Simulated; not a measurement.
Reactions of CH5OSb, SMILES `[CH3][SbH][OH]`.

Isolated molecules relaxed with PBE0-D4/def2-TZVP; ΔE leaves out vibrations. CCSD(T)/CBS is the MP2 limit (def2-TZVPP, def2-QZVPP) plus CCSD(T) − MP2 in def2-TZVPP, frozen cores. This one scheme is used for every species. DFT in def2-TZVPP. def2 core potentials past Kr. For Ge, Sb outer-core shells are correlated without core-valence functions, which leaves a few kJ/mol of doubt a bond. Scalar relativity is left out up to krypton. One conformer a species, not always the lowest.

```tsv
reaction	CCSD(T)/CBS(def2) (kJ/mol)
`[CH3][SbH][OH]` + H₂ → `[OH][SbH2]` + CH₄	-32
`[CH3][SbH][OH]` + `[OH][GeH2][OH]` → `C[O][GeH2][OH]` + `[OH][SbH2]`	?
`[CH3][SbH][OH]` + CH₃SH → `[CH3][SbH][CH2]S` + H₂O	21
`[CH3][SbH][OH]` + `O[SiH](O)S` → `CO[SiH](O)S` + `[OH][SbH2]`	91
```

Fill in the missing values. (An estimate is asked.)

The program gave: `[CH3][SbH][OH]` + `[OH][GeH2][OH]` → `C[O][GeH2][OH]` + `[OH][SbH2]`: +94.2 kJ/mol.

Largest T1 diagnostic: 0.014, for `[OH][SbH2]`.

Wall-clock times of runs on species here: PBE0-D4/def2-TZVP vibrational analysis (9 runs), 0.15 s to 1.8 min each. They ran on 2 to 4 threads of various Arm Neoverse and Intel Xeon processors (where recorded). Some shared hosts; development build.
